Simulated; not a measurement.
The numbers below are computed, except where a source is named.
Cm1.75+, 94.25 electrons, occupied as [Hg] 5f(up 3.5, down 3.5) 7s2 6p(up 2.75, down 2.5) (fractional occupations, a model configuration). Level of theory: scalar-relativistic Kohn-Sham, LDA (Slater exchange, Perdew-Wang correlation), spin-polarised, spherical densities, finite nucleus; Fermi nuclear charge, rms radius 5.8153 fm (a radial shooting solver on a logarithmic mesh with Libxc functionals).

Unscreened Slater integrals over Kohn-Sham orbitals (cm^-1). They are taken over the spin-up orbitals.

integral    value
F0(7s,7s)   61676
F0(7s,5f)   77249
G3(7s,5f)  5049.4
F0(7s,6p)   74360
G1(7s,6p)  8233.5
F0(5f,5f)  167650
F2(5f,5f)   83075
F4(5f,5f)   54112
F6(5f,5f)   39673
F0(5f,6p)  134860
F2(5f,6p)   60250
G2(5f,6p)   40043
G4(5f,6p)   29560
F0(6p,6p)  119980
F2(6p,6p)   65697

Derived for the open shells (J is the average intra-shell exchange parameter used in DFT+U). 5f: F4/F2 = 0.651, F6/F2 = 0.478, J = (286 F2 + 195 F4 + 250 F6)/6435 = 6873 cm^-1. 6p: J = F2/5 = 13140 cm^-1.

The calculation behind this needed 0.81 s of wall time on one thread (processor not recorded).
